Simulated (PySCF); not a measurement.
Isomers of C6H10O, one GFN2-xTB conformer each. Single-point energies are computed at PBE0/pcSseg-1 (PySCF, gas phase, no added dispersion term), electronic only.

Question: Rank them by PBE0/pcSseg-1 energy, lowest first (kcal/mol).
A. `[CH2:1]=[CH:2][CH2:3][CH2:4][C:5]([CH3:6])=[O:7]` with C1–C2–C3–C4 -118°, C2–C3–C4–C5 -179°, C3–C4–C5–C6 -177° (5-hexen-2-one)
B. `[CH2:1]=[CH:2][C:3](=[CH2:4])[O:5][CH2:6][CH3:7]` with C1–C2–C3–C4 180°, C2–C3–O5–C6 180°, C3–O5–C6–C7 180°
C. `[CH2:1]=[C:2]([CH3:3])[C:4](=[CH2:5])[CH2:6][OH:7]` with C1–C2–C4–C5 177°, C2–C4–C6–O7 63°, C4–C6–O7–H 54°
D. `[CH3:1][O:2][CH2:3][C@@H:4]1[CH:5]=[CH:6][CH2:7]1` with C1–O2–C3–C4 72°, O2–C3–C4–C5 162°
E. `[CH2:1]=[CH:2][C@@H:3]([CH3:4])[C:5]([CH3:6])=[O:7]` with C1–C2–C3–C4 130°, C2–C3–C5–C6 85°

Answer: A (0.0), E (0.1), C (17.0), B (17.0), D (35.4).

As drawn, the lowest has a C=O bond, which the highest lacks; the highest has a four-membered ring, which the lowest lacks. Neighbours under 2.5 kcal/mol apart (C=CCCC(C)=O and C=C[C@@H](C)C(C)=O; C=C(C)C(=C)CO and C=CC(=C)OCC) can change places with a better method, another conformer or zero-point energy. GFN2-xTB itself gives, in the same order: 1.2, 0.0, 14.7, 11.1, 16.6. GFN2-xTB puts C=C[C@@H](C)C(C)=O lowest instead; measured from each level's own lowest isomer, the values differ by up to 18.8 kcal/mol (COC[C@@H]1C=CC1: 16.6 against 35.4).

Question: Which frontier levels, dipoles and rotational constants go with these structures?

Answer: 
| SMILES | HOMO (eV, PBE0/pcSseg-1) | LUMO (eV) | dipole (D) | A, B, C (MHz) |
| --- | --- | --- | --- | --- |
| C=CCCC(C)=O | -7.16 | -0.34 | 2.76 | 7359, 1151, 1054 |
| C=C[C@@H](C)C(C)=O | -7.04 | -0.76 | 2.68 | 3291, 2246, 1596 |
| C=C(C)C(=C)CO | -6.81 | -0.84 | 1.62 | 3796, 2192, 1506 |
| C=CC(=C)OCC | -6.46 | -0.51 | 1.07 | 4433, 1742, 1270 |
| COC[C@@H]1C=CC1 | -6.96 | 0.41 | 1.24 | 7094, 1535, 1438 |

Time and hardware: 5 timed runs behind this (PBE0/pcSseg-1 NMR shielding; inputs of 17 atoms) took 11 to 21 s of wall time each (median 18 s), on one thread of various AMD EPYC, Arm Neoverse and Intel Xeon processors. The hosts were shared, so the times are rough.
